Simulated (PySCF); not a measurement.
A series of related molecules.

All values: PBE0/pcSseg-1 (PySCF) at GFN2-xTB geometries, gas phase, one conformer each.

**Question.** Rank by LUMO energy, lowest first.
A. `FC(/C=C\F)=C(F)F` (C4H2F4)
B. `CCO/C=C/F` (C4H7FO)
C. `C=CF` (C2H3F)
D. `O=S(/C=C\F)(C(F)(F)F)=O` (C3H2F4O2S)
E. `CC(=O)N/C=C/F` (C4H6FNO)

**Answer.** D (-1.84 eV), A (-1.04 eV), E (-0.17 eV), C (0.36 eV), B (1.06 eV).

**Question.** Rank by the lowest IAO charge on any atom, lowest value first.
A. `C(F)(F)(S(=O)(=O)/C=C\F)F` (C3H2F4O2S)
B. `C(/OCC)=C\F` (C4H7FO)
C. `C(/NC(=O)C)=C\F` (C4H6FNO)
D. `F/C=C\C(F)=C(F)F` (C4H2F4)
E. `C=CF` (C2H3F)

**Answer.** A (-0.862 e), C (-0.483 e), B (-0.423 e), E (-0.380 e), D (-0.251 e).

**Question.** Rank by the lowest Hirshfeld charge on any atom, lowest value first.
A. `C(=C\F)/NC(=O)C` (C4H6FNO)
B. `CCO/C=C/F` (C4H7FO)
C. `C=CF` (C2H3F)
D. `O=S(=O)(/C=C\F)C(F)(F)F` (C3H2F4O2S)
E. `F/C=C\C(F)=C(F)F` (C4H2F4)

**Answer.** D (-0.296 e), A (-0.274 e), C (-0.129 e), B (-0.118 e), E (-0.096 e).

All values together:

```csv
SMILES,change,formula,μ (D),HOMO (eV),LUMO (eV),lowest IAO charge (e),highest IAO charge (e),lowest Hirshfeld charge (e),highest Hirshfeld charge (e)
C=CF,parent,C2H3F,1.43,-7.76,0.36,-0.380 (C),+0.170 (H),-0.129 (C),+0.061 (H)
CCO/C=C/F,H on C replaced by OC2H5,C4H7FO,2.40,-6.57,1.06,-0.423 (C),+0.175 (H),-0.118 (C),+0.058 (H)
CC(=O)N/C=C/F,H on C replaced by NHCOCH3,C4H6FNO,4.51,-6.59,-0.17,-0.483 (C),+0.442 (C),-0.274 (O),+0.183 (C)
O=S(=O)(/C=C\F)C(F)(F)F,H on C replaced by SO2CF3,C3H2F4O2S,4.57,-9.24,-1.84,-0.862 (O),+1.981 (S),-0.296 (O),+0.481 (S)
F/C=C\C(F)=C(F)F,H on C replaced by CF=CF2,C4H2F4,2.39,-6.88,-1.04,-0.251 (F),+0.507 (C),-0.096 (C),+0.150 (C)
```

Conformers: `[CH3:1][CH2:2][O:3]/[CH:4]=[CH:5]/[F:6]` with C1–C2–O3–C4 180°, C2–O3–C4–C5 0°; `[CH3:1][C:2](=[O:3])[NH:4]/[CH:5]=[CH:6]/[F:7]` with C1–C2–N4–C5 180°, C2–N4–C5–C6 180°; `[O:1]=[S:2](=[O:3])(/[CH:4]=[CH:5]\[F:6])[C:7]([F:8])([F:9])[F:10]` with O1–S2–C4–C5 -170°; `[F:1]/[CH:2]=[CH:3]\[C:4]([F:5])=[C:6]([F:7])[F:8]` with C2–C3–C4–F5 0°.

**Question.** Give the shifts from the parent, `C=CF`.

**Answer.** 
```tsv
SMILES	change in μ (D)	change in HOMO (eV)	change in LUMO (eV)
CCO/C=C/F	+0.97	+1.19	+0.70
CC(=O)N/C=C/F	+3.08	+1.17	-0.53
O=S(=O)(/C=C\F)C(F)(F)F	+3.14	-1.48	-2.20
F/C=C\C(F)=C(F)F	+0.96	+0.88	-1.40
```

Run times: 5 timed runs behind this (PBE0/pcSseg-1 NMR shielding; inputs of 6 to 13 atoms) needed 2.1 to 28 s of wall time each (median 15 s), on one thread of Arm Neoverse V2 (where recorded). Some hosts were shared, so the times are rough.
